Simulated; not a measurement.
Neutral nitrogen, 7 electrons, occupied as [He] 2p3 3p2 (not the ground configuration). Calculated with a radial shooting solver on a logarithmic mesh with Libxc functionals: scalar-relativistic Kohn-Sham, exchange-only B88, spin-polarised, spherical densities, finite nucleus; open shells are filled with parallel spins first; Fermi nuclear charge, rms radius 2.5582 fm.

Radial electron density D(r) = 4 pi r^2 rho(r):

```
   r/bohr * D(r) (the largest magnitude, 7.16, reaches the edge; | marks zero)
  0.01686 |   *
  0.02161 |      *
  0.02747 |         *
   0.0352 |              *
  0.04475 |                    *
  0.05734 |                           *
   0.0729 |                                    *
  0.09342 |                                             *
   0.1197 |                                                    *
   0.1522 |                                                      *
    0.195 |                                                   *
   0.2479 |                                          *
   0.3177 |                               *
   0.4039 |                      *
   0.5175 |                  *
   0.6632 |                  *
   0.8431 |                   *
     1.08 |                *
    1.373 |           *
     1.76 |      *
    2.237 |   *
    2.867 |  *
    3.674 |   *
    4.671 |   *
    5.985 | *
    7.609 |*
    9.751 *
     12.4 *
    15.88 *
```

D(r) has 3 maxima, at r = 0.151, 0.817, 3.95 bohr, and minima at 0.570, 2.63 bohr, inside which lie 2.36, 5.12 electrons.

Timing: the calculation behind this needed 0.16 s of wall time on one thread (processor not recorded).
